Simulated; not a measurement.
Species: Cf4+. Configuration: [Rn] 5f8.

All-electron calculation, Dirac Kohn-Sham, PBE, spin-unpolarised, spherical densities, finite nucleus; open shells are shared between the two j in proportion to 2j + 1; Fermi nuclear charge, rms radius 5.84 fm (estimated from 0.836 A^(1/3) + 0.57 fm). Program: a radial shooting solver on a logarithmic mesh with Libxc functionals.

Energy parts (hartree):
part                       energy
total                 -33072.4425
kinetic                41979.2347
electron-nucleus      -86578.8505
Hartree                12064.7919
exchange-correlation    -537.6186

Orbitals (lengths in bohr, moments of r in powers of bohr; r(90%) holds 90 % of the orbital's charge):
orbital     occ.  eigenvalue (hartree)  r(90%)       <r^4>      <r^2>   <1/r>  small-component weight
1s1/2          2             -4966.808  0.0231   1.392e-07  0.0002182   137.7                1.48e-01
2s1/2          2             -952.0235  0.0814  0.00001824   0.003177   35.37                3.53e-02
2p1/2          2             -921.4002  0.0700  0.00001018   0.002152   35.41                3.55e-02
2p3/2          4             -727.8903  0.0848  0.00002157   0.003309   24.53                2.92e-02
3s1/2          2             -246.3867   0.198   0.0006474    0.02061   12.77                1.22e-02
3p1/2          2             -232.1046   0.190   0.0005409    0.01836   12.70                1.22e-02
3p3/2          4             -186.7829   0.217   0.0009324    0.02440   9.809                1.03e-02
3d3/2          4             -164.1741   0.193   0.0005801    0.01816   9.713                1.02e-02
3d5/2          6             -155.3319   0.201   0.0006749    0.01974   9.171                9.79e-03
4s1/2          2             -66.28807   0.414     0.01272    0.09428   5.481                4.55e-03
4p1/2          2             -59.66389   0.414     0.01271    0.09316   5.376                4.45e-03
4p3/2          4             -47.47418   0.467     0.02064     0.1192   4.387                3.73e-03
4d3/2          4             -36.96266   0.471     0.02085     0.1166   4.213                3.52e-03
4d5/2          6             -34.77449   0.486     0.02373     0.1246   4.022                3.35e-03
4f5/2          6             -20.92869   0.482     0.02272     0.1141   3.779                3.01e-03
4f7/2          8             -20.32889   0.489     0.02416     0.1179   3.707                2.94e-03
5s1/2          2             -16.42010   0.831      0.2114     0.3891   2.479                1.56e-03
5p1/2          2             -13.71348   0.864      0.2455     0.4158   2.369                1.46e-03
5p3/2          4             -10.60872   0.978      0.4019     0.5316   1.994                1.19e-03
5d3/2          4              -6.62695    1.09      0.6244     0.6462   1.778                9.81e-04
5d5/2          6              -6.16214    1.13      0.7204     0.6934   1.703                9.23e-04
6s1/2          2              -3.65244    1.80       4.631      1.808   1.058                3.97e-04
6p1/2          2              -2.81825    2.00       6.915      2.185  0.9525                3.28e-04
6p3/2          4              -2.27285    2.30       12.23      2.907  0.8011                2.47e-04
5f5/2    3.42857              -1.82345    1.67       3.474      1.362   1.229                5.14e-04
5f7/2    4.57143              -1.75539    1.72       3.850      1.431   1.199                4.92e-04

The highest occupied level is 5f7/2 at -47.766 eV. For comparison, the ionisation energy in NIST's Atomic Spectra Database is 52 eV (theoretical). In exact Kohn-Sham theory the highest level is minus the ionisation energy, but local and semilocal functionals leave it too shallow, through self-interaction and a potential that decays too fast; potentials with the right tail come closer. The electron density at the nucleus is 1.028e+07 e/bohr^3. The density falls to 0.001 e/bohr^3 at r = 3.24 bohr.

Beside tabulated values, note that spin-unpolarised runs miss the spin-polarisation part of the exchange energy of open shells.

Run time: the calculation behind this took 0.23 s (wall time) on one thread (processor not recorded).
